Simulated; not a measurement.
Results of a calculation; reference values are marked as such.
Ra XVI, configuration [Xe] 4f14 5d5. Code: a radial shooting solver on a logarithmic mesh with Libxc functionals. Model: Dirac Kohn-Sham, PBE, spin-unpolarised, spherical densities, point nucleus; open shells are shared between the two j in proportion to 2j + 1.

Normalised radial functions P(r) = r R(r) (large component), r in bohr:

r           4f5/2    5s1/2    5d5/2
0.0006522  0.0000   0.0968   0.0000
0.0009808  0.0000   0.1277   0.0000
0.001463   0.0000   0.1644   0.0000
0.0022     0.0000   0.2067   0.0001
0.003309   0.0000   0.2479   0.0004
0.004936   0.0000   0.2741   0.0012
0.007423   0.0001   0.2627   0.0036
0.01116    0.0005   0.1787   0.0108
0.01679    0.0020  -0.0048   0.0305
0.02504    0.0079  -0.2525   0.0780
0.03766    0.0296  -0.4176   0.1801
0.05664    0.1008  -0.2298   0.3456
0.08449    0.2906   0.3211   0.4856
0.1271     0.7008   0.5671   0.3563
0.1911     1.2892  -0.2174  -0.2175
0.2873     1.6779  -0.8373  -0.7028
0.4286     1.4366   0.2671  -0.1991
0.6446     0.7350   1.4322   0.9318
0.9694     0.1907   0.9013   1.1765
1.446      0.0195   0.1659   0.4916
2.175      0.0004   0.0061   0.0576

4f5/2: eigenvalue -547.85 eV, 0 radial nodes, <r> = 0.381 bohr, 90 % of the charge inside 0.594 bohr. 5s1/2: eigenvalue -501.32 eV, 4 radial nodes at r = 0.0166, 0.0680, 0.176, 0.401 bohr, <r> = 0.713 bohr, 90 % of the charge inside 1.00 bohr. 5d5/2: eigenvalue -312.52 eV, 2 radial nodes at r = 0.168, 0.461 bohr, <r> = 0.903 bohr, 90 % of the charge inside 1.29 bohr.

The run behind this took 0.19 s on one thread (processor not recorded).
